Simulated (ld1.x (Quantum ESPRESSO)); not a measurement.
**americium TM: all-electron and pseudo phase curves**

* Element: americium
* Generator: ld1.x (Quantum ESPRESSO) 7.5
* Type: norm-conserving Troullier–Martins (Kleinman–Bylander form)
* Functional: LDA (PZ)
* Relativity: scalar-relativistic
* Frozen core: [Xe] 4f14 5d10 6s2
* Valence charge: 15
* Reference configuration: 5f7 6p6 6d0 7s1 7p0 (charge +1)
* Partial waves: 7s (bound): rc 3.00 bohr; 6p (bound): rc 2.35 bohr; 6d (bound, empty): rc 2.50 bohr; 5f (bound): rc 1.70 bohr
* Local potential: the f channel
* Core correction: Bessel-smoothed model core inside 1.65 bohr

The phase is arctan(r·u′/u) with u = r·R(r), unwrapped; energies in Ry, scanned from -4 to 5 Ry. A pole is an energy at which the radial function vanishes at the test radius. The pseudo phase is shifted by a multiple of π to meet the all-electron one at the reference energy, and phase errors are pseudo minus all-electron; the curves can meet again beyond the range given. Levels narrower than the energy grid can be missing from the lists of poles.

| channel | radius (bohr) | reference energy (Ry) | poles, all-electron | poles, pseudo | unbroken range about the reference energy with phases within 0.05 rad | phase error 1 Ry above the reference energy (rad) |
| --- | --- | --- | --- | --- | --- | --- |
| s | 3.25 | -0.69 | 1.16 | 0.85, 4.29 | below 1.0 | -0.025 |
| p | 3.25 | -2.16 | -2.04, 2.73 | -2.04, 2.65 | below 4.7 | -0.000 |
| d | 3.25 | -0.51 | 0.21 | -0.73, 0.23 | -0.7 to 1.7 | +0.008 |
| f | 3.25 | -0.66 | -0.61, 2.87 | -0.60, 2.95 | below 1.0 | +0.004 |

Note: ghost states, extra bound levels that the all-electron valence spectrum of the same l lacks: s at -367.9 eV, s at -93.5 eV, p at -87.1 eV, d at -9.8 eV. A true bound ghost makes a file unfit for plane-wave use.

Phases in the f channel:

| E (Ry) | all-electron | pseudo |
| --- | --- | --- |
| -4.00 | 1.418 | 1.418 |
| -3.76 | 1.413 | 1.413 |
| -3.52 | 1.408 | 1.408 |
| -3.28 | 1.402 | 1.402 |
| -3.04 | 1.395 | 1.395 |
| -2.80 | 1.388 | 1.388 |
| -2.56 | 1.380 | 1.380 |
| -2.32 | 1.370 | 1.370 |
| -2.08 | 1.359 | 1.359 |
| -1.84 | 1.345 | 1.345 |
| -1.60 | 1.327 | 1.327 |
| -1.36 | 1.302 | 1.302 |
| -1.12 | 1.262 | 1.262 |
| -0.88 | 1.156 | 1.157 |
| -0.64 | -1.419 | -1.418 |
| -0.40 | -1.797 | -1.797 |
| -0.16 | -1.883 | -1.882 |
| 0.08 | -1.963 | -1.961 |
| 0.32 | -2.072 | -2.068 |
| 0.56 | -2.259 | -2.249 |
| 0.80 | -2.635 | -2.608 |
| 1.04 | -3.340 | -3.290 |
| 1.28 | -3.977 | -3.940 |
| 1.52 | -4.292 | -4.270 |
| 1.76 | -4.451 | -4.436 |
| 2.00 | -4.546 | -4.534 |
| 2.24 | -4.609 | -4.598 |
| 2.48 | -4.655 | -4.645 |
| 2.72 | -4.692 | -4.682 |
| 2.96 | -4.724 | -4.714 |
| 3.20 | -4.753 | -4.742 |
| 3.44 | -4.781 | -4.768 |
| 3.68 | -4.811 | -4.795 |
| 3.92 | -4.844 | -4.824 |
| 4.16 | -4.885 | -4.858 |
| 4.40 | -4.940 | -4.900 |
| 4.64 | -5.022 | -4.957 |
| 4.88 | -5.166 | -5.044 |

The phases are scanned on a grid, which can step over a narrow ghost, so a range of agreement may be shorter than given.

Cost: the run behind this took 5.3 s (wall time) on one thread (processor not recorded).
